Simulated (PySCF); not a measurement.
C₂H₆Sb, doublet, at a GFN2-xTB geometry (the spin is typed, not shown lowest) (core potentials on Sb). Base run: PySCF with BLYP/def2-SVP.

Input for PySCF:
```python
from pyscf import gto, scf, dft

mol = gto.Mole()
mol.atom = '''
    Sb    0.271422   -0.029248    0.319029
    C     0.477766    0.265396   -1.834885
    H     1.524677    0.350279   -2.099457
    H    -0.038614    1.171783   -2.130321
    H     0.044764   -0.577527   -2.361629
    C    -1.904786   -0.111624    0.157569
    H    -2.191780   -0.931441   -0.491277
    H    -2.275157    0.817869   -0.259969
    H    -2.344313   -0.261957    1.136058
'''
mol.basis = 'def2-svp'
mol.ecp = {'Sb': 'def2-svp'}
mol.charge = 0
mol.spin = 1
mol.verbose = 4
mol.build()

mf = dft.UKS(mol)
mf.xc = 'blyp'
mf.kernel()
mf.analyze()
```

The base run was repeated with changes; each row names its change, and settings that it needs were set with it.

```json
[
 {"change": "base", "ΔE vs base (kcal/mol)": "0.000", "<S^2>": "0.752", "SCF cycles": "13", "dipole (D)": "0.64"},
 {"change": "charge = 0; multiplicity = 6; reference = restricted open-shell", "ΔE vs base (kcal/mol)": "265.5", "<S^2>": "8.750", "SCF cycles": "14", "dipole (D)": "2.72"},
 {"change": "reference = restricted open-shell", "ΔE vs base (kcal/mol)": "0.286", "<S^2>": "0.750", "SCF cycles": "11", "dipole (D)": "0.64"},
 {"change": "charge = 2; multiplicity = 2; reference = restricted open-shell", "ΔE vs base (kcal/mol)": "522.3", "<S^2>": "0.750", "SCF cycles": "13", "dipole (D)": "-"},
 {"change": "charge = -1; multiplicity = 1", "ΔE vs base (kcal/mol)": "-3.92", "<S^2>": "0.000", "SCF cycles": "11", "dipole (D)": "-"},
 {"change": "charge = 0; multiplicity = 4; reference = restricted open-shell", "ΔE vs base (kcal/mol)": "115.6", "<S^2>": "3.750", "SCF cycles": "13", "dipole (D)": "1.32"},
 {"change": "charge = 1; multiplicity = 3", "ΔE vs base (kcal/mol)": "204.3", "<S^2>": "2.001", "SCF cycles": "13", "dipole (D)": "-"},
 {"change": "charge = 1; multiplicity = 1", "ΔE vs base (kcal/mol)": "169.3", "<S^2>": "0.000", "SCF cycles": "13", "dipole (D)": "-"},
 {"change": "charge = 0; multiplicity = 6", "ΔE vs base (kcal/mol)": "264.3", "<S^2>": "8.754", "SCF cycles": "14", "dipole (D)": "2.74"},
 {"change": "charge = 2; multiplicity = 2", "ΔE vs base (kcal/mol)": "522.0", "<S^2>": "0.752", "SCF cycles": "13", "dipole (D)": "-"},
 {"change": "charge = 0; multiplicity = 4", "ΔE vs base (kcal/mol)": "115.2", "<S^2>": "3.752", "SCF cycles": "13", "dipole (D)": "1.32"}
]
```

Open shells are given as the SCF converged; they aren't shown to be the lowest states, and a large step between rows can be another state.

All states are at the same geometry, so the differences are vertical. Another spin state of an ion may lie lower. Anions depend strongly on diffuse functions, and one that lies above the neutral species isn't bound at this level. A row whose <S^2> is well above S(S+1) is a mixture of spin states.
